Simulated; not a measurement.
The numbers below are computed, except where a source is named.
Correlation energies from several functionals, in hartree. Species: Ca [Ar] 4s2; Am [Rn] 5f7 7s2. Code: a radial shooting solver on a logarithmic mesh with Libxc functionals. Model: non-relativistic Kohn-Sham, exchange-only LDA, spin-polarised, spherical densities, point nucleus. Every spin shell is full or empty, so the densities are truly spherical. Functionals are evaluated on that one density, not self-consistently.

| functional | Ca | Am |
|---|---|---|
| PW92 | -1.5741 | -10.013 |
| Wigner | -1.0182 | -5.0412 |
| PBEsol | -0.89784 | -6.6621 |
| P86 | -0.88678 | -6.6984 |
| PW91 | -0.84404 | -6.3918 |
| AM05 | -1.4300 | -9.4674 |
| OP (B88) | -0.79503 | -5.0620 |
| TPSS | -0.77658 | -5.9657 |
| revTPSS | -0.79664 | -6.0141 |
| r2SCAN | -0.77956 | -6.0520 |

Time and hardware: of two timed runs behind this, the shorter took 0.17 s of wall time and the longer 0.41 s, on one thread (processor not recorded).
